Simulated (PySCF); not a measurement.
These compounds are isomers of formula C₈H₁₁NSi.

A. `C=C1C[C@](C#N)(C(=C)C)[SiH2]1`
B. SMILES C/N=C/C#CC1=C[SiH2][C@H]1C
C. `c1ccc([C@@H]2CC[SiH2]2)nc1`
D. SMILES C1(c2ccncc2)C[SiH2]C1

Spectrum 1. 1H NMR (300 MHz, computed): δ 8.93 (d, 2H), 7.39 (d, 2H), 5.09 (m, 1H), 4.93 (m, 1H), 3.49 (m, 1H), 2.22 (m, 2H), 1.48 (m, 2H). 13C{1H} NMR (computed): δ 168.1 (C), 156.1 (CH), 126.0 (CH), 42.1 (CH), 20.6 (CH2).

Spectrum 2. 1H NMR (300 MHz, computed): δ 8.93 (d, 1H), 7.70 (m, 1H), 7.08 (d, 1H), 7.07 (m, 1H), 5.05 (m, 1H), 4.85 (m, 1H), 3.27 (m, 1H), 3.17 (m, 1H), 2.77 (m, 1H), 1.59 (m, 1H), 1.48 (m, 1H). 13C{1H} NMR (computed): δ 173.3 (C), 156.0 (CH), 142.0 (CH), 125.1 (CH), 123.7 (CH), 39.6 (CH), 31.5 (CH2), 6.1 (CH2).

Spectrum 3. 1H NMR (300 MHz, computed): δ 8.00 (s, 1H), 6.72 (m, 1H), 4.87 (m, 1H), 4.53 (m, 1H), 3.90 (s, 3H), 2.49 (m, 1H), 1.41 (d, 3H). 13C{1H} NMR (computed): δ 159.2 (C), 153.0 (CH), 148.4 (CH), 102.1 (C), 93.4 (C), 53.3 (CH3), 36.0 (CH), 19.5 (CH3).

Spectrum 4. 1H NMR (300 MHz, computed): δ 6.32 (br s, 1H), 6.04 (br s, 1H), 5.37 (br s, 1H), 5.24 (m, 1H), 5.10 (br s, 1H), 5.04 (m, 1H), 3.52 (m, 1H), 3.35 (m, 1H), 2.06 (s, 3H). 13C{1H} NMR (computed): δ 151.3 (C), 150.2 (C), 138.9 (CH2), 128.4 (C), 116.3 (CH2), 45.5 (CH2), 30.4 (C), 25.7 (CH3).

- NMR shieldings at PBE0/pcSseg-1/GIAO
- GFN2-xTB structure
- program: PySCF
- isolated molecule, non-relativistic Hamiltonian, fast rotation and ring inversion assumed for equivalent nuclei, one computed conformer

Referencing at the same level of theory: 1H (σ = 31.72 ppm), 13C (σ = 186.93 ppm) against TMS. Where no couplings were computed, multiplicities follow the n + 1 count of equivalent neighbours, and m marks all less simple cases (inequivalent or close neighbours, rings, F or P nearby). Shifts are as computed. Against solution values, carbons near 30 ppm lie about +3 ppm off and those near 130 ppm about +5 ppm. Of 1211 compounds with measured shifts, 218 miss one by over three times the rms of a fit or turn the order of signals round; such compounds aren't used in these exercises.

Question: Which spectrum belongs to which compound?

Answer: 1–D, 2–C, 3–B, 4–A.

- Spectrum 1 (D): 5 13C signals; δC 156.1 is an aromatic CH next to a ring nitrogen; δC 126.0 is an aromatic CH.
- Spectrum 2 (C): 8 13C signals; δC 156.0 is an aromatic CH next to a ring nitrogen; δC 31.5 is an sp3 CH2 in a ring.
- Spectrum 3 (B): 8 13C signals; δC 159.2 is a fully substituted alkene carbon; δC 153.0 is an alkene CH.
- Spectrum 4 (A): 8 13C signals; δC 151.3 is a fully substituted alkene carbon; δC 150.2 is a fully substituted alkene carbon.

Run times: 4 timed runs behind this (PBE0/pcSseg-1 NMR shielding; inputs of 21 atoms) took 62 s to 1.9 min of wall time each, on one thread of Arm Neoverse N1 or Intel Xeon 6975P-C. The hosts were shared, so the times are rough.
